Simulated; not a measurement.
`O=C(O)[TeH]` + GeH₄ → `[GeH3][TeH]` + `O=CO`  (formal exchange of groups at a Te–C bond)

Gas-phase electronic energies from the program, PBE0-D4/def2-TZVP geometries. CBS: MP2 limit from def2 TZ/QZ plus the TZ coupled-cluster correction, frozen cores. This one scheme is used for every species. DFT in def2-TZVPP. def2 core potentials past Kr. For Ge, Te outer-core shells are correlated without core-valence functions, which leaves a few kJ/mol of doubt a bond. Scalar relativity is left out up to krypton. Each species was taken in one conformer, which may not be the lowest.

`O=C(O)[TeH]`:

```xyz
6

O     0.518    1.124   -0.598
C     0.131    0.240    0.100
O     0.236    0.217    1.436
Te   -0.836   -1.555   -0.532
H     0.677    1.040    1.701
H    -0.726   -1.066   -2.108
```

GeH₄:

```xyz
5

Ge    0.000    0.000    0.000
H    -0.033   -0.839   -1.284
H     1.455    0.206    0.439
H    -0.770   -0.730    1.108
H    -0.653    1.363   -0.264
```

`[GeH3][TeH]`:

Cartesian coordinates in Å:
```
Ge 0.409 0.235 -0.471
Te -1.568 0.255 1.152
H 0.258 -0.899 -1.495
H 0.364 1.596 -1.178
H 1.732 0.078 0.292
H -1.194 -1.265 1.699
```

`O=CO`:

Z-matrix (Å, degrees):
```
C
O 1 1.194
O 1 1.335 2 125.1
H 1 1.099 2 125.1 3 -180.0
H 3 0.969 1 107.3 2 0.0
```

| level | ΔE (kJ/mol) |
| --- | --- |
| B97M-V | -71.1 |
| r2SCANh | -81.7 |
| CCSD(T)/def2-TZVPP | -84.2 |
| SCS-MP2/def2-QZVPP | -87.1 |

(1) What does CCSD(T)/CBS give? (An estimate is asked.)

Largest T1 diagnostic among the species: 0.016.

Results:

(1) Computed: -86.1 kJ/mol. The listed levels differ from it by 15.0, 4.4, 1.9, -1.0 kJ/mol.

In def2-TZVPP, CCSD(T) changes the Hartree–Fock value by +21.7 kJ/mol (the triples alone add +4.9 kJ/mol) and MP2 changes it by +19.2 kJ/mol. From BLYP to BHLYP (50 % exact exchange), in def2-TZVPP and without D4, ΔE moves by −18.6 kJ/mol. Leaving LDA and LC-ωPBE aside and taking each functional with its dispersion term where it has one, the values, not all of them listed here, spread over 22.5 kJ/mol, from BHLYP-D4 to BLYP-D4. LDA lies +6.0 kJ/mol from PBE without D4.

CCSD(T)/CBS has its own doubt, a few kJ/mol and more with outer-core shells, so smaller differences from it don't rank the levels.

Wall-clock times of runs on species here (5 to 6 atoms): BLYP-D4/def2-TZVPP single point (4 runs), 0.6 to 1.5 s each; LC-wPBE/def2-TZVPP single point (2 runs), 1.4 to 1.6 s each; B97M-V/def2-TZVPP single point (4 runs), 2.3 to 7 s each; MP2/def2-QZVPP single point (2 runs), 11 to 13 s each; CCSD(T)/def2-TZVPP single point (4 runs), 2.8 to 43 s each; CCSD(T)/def2-QZVPP single point (2 runs), 33 s to 8 min each. They ran on 2 threads of AMD EPYC or Intel Xeon 6975P-C (where recorded). Some hosts were shared, so the times are rough. The program was a development build.
